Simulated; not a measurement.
Reactions of `CCB(S)S`.

Isolated molecules relaxed with PBE0-D4/def2-TZVP; ΔE leaves out vibrations. CCSD(T)/CBS is the MP2 limit (def2-TZVPP, def2-QZVPP) plus CCSD(T) − MP2 in def2-TZVPP, frozen cores. This one scheme is used for every species, atoms too. Functionals use def2-TZVPP. Open shells (•) are unrestricted, without spin–orbit coupling. Spin–orbit coupling would lower the free atoms: a little for B, C, S. Bonds to Br are less sure, by a few kJ/mol each and by 10 to 20 or more in all where they break to atoms, as the def2 sets lack core-valence functions. Scalar relativity is left out up to krypton. One conformer a species, not always the lowest.

| reaction | ωB97M-V (kJ/mol) | r2SCAN-D4 (kJ/mol) | CCSD/CBS(def2) (kJ/mol) |
| --- | --- | --- | --- |
| `CCB(S)S` → B• + 2 C• + 7 H• + 2 S• | 4469 | 4474 | 4368 |
| `CCB(S)S` + HCl → `SB(S)Cl` + `CC` | -76 | -81 | -74 |
| `CCB(S)S` + `C[NH][AlH][F]` → `CCB(F)S` + `C[NH][AlH][SH]` | 8 | 10 | 14 |
| `CCB(S)S` + `O[SiH3]` → `CCB(S)O[SiH3]` + H₂S | -53 | -48 | -54 |
| `CCB(S)S` + `C=COC` → `CB(S)S` + `C=COCC` | -24 | -26 | -24 |
| `CCB(S)S` + HBr → `CCB(S)Br` + H₂S | -8 | -5 | -12 |
| `CCB(S)S` + HBr → `SB(S)Br` + `CC` | -68 | -72 | -70 |
| `CCB(S)S` + `CCC(=O)O` → `CCOC(=O)CC` + `SBS` | 66 | 64 | 66 |
| `CCB(S)S` + `OC(O)F` → `CCOC(O)F` + `SBS` | 67 | 67 | 70 |
| `CCB(S)S` + H₂ → `CCBS` + H₂S | 49 | 58 | 45 |

**Question.** Give the CCSD(T)/CBS values in the same order. (Estimate.)

**Answer.** Computed: 4431, -74, 16, -50, -23, -11, -71, 66, 71, 52 kJ/mol.

Largest T1 diagnostic: 0.014, for `SBS`.

Wall-clock times of runs on species here (2 to 17 atoms): PBE0-D4/def2-TZVPP single point (23 runs), 0.05 to 8.5 s each on 2 to 4 threads, plus one NVIDIA H100 GPU for 3 of the runs; PBE0-D4/def2-TZVP vibrational analysis (19 runs), 0.15 s to 5.3 min each on 2 to 4 threads. They ran on various AMD EPYC and Arm Neoverse processors (where recorded). Some hosts and some GPUs were shared with other jobs. The program was a development build.
